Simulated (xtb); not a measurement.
H3Al (SMILES [AlH3]), singlet, at a GFN2-xTB geometry (such geometries of metal compounds can be far from the true shape).

xtb was given this input, which asks for toluene as solvent, but the run reports a solvation free energy of exactly zero, so its results shouldn't be read as showing a solvent effect:
```
$ xtb mol.xyz --gfn 0 --gbsa toluene --json

# file mol.xyz
4

Al    -0.00000000    -0.00000000    -0.00000000
H      0.64279377    -0.45514932     1.33855567
H     -0.27575805     1.50677855    -0.25622634
H     -0.36703572    -1.05162922    -1.08232933
```

Q: Predict the HOMO-LUMO gap from xtb with GFN0-xTB with GBSA(toluene).

A: 7.42 eV

Q: What total energy does GFN0-xTB with GBSA(toluene) give?

A: -3.1138 Eh

Q: What is the computed partial charges in atom order (GFN0-xTB with GBSA(toluene))?

A: Al1 0.26, H2 -0.09, H3 -0.09, H4 -0.09
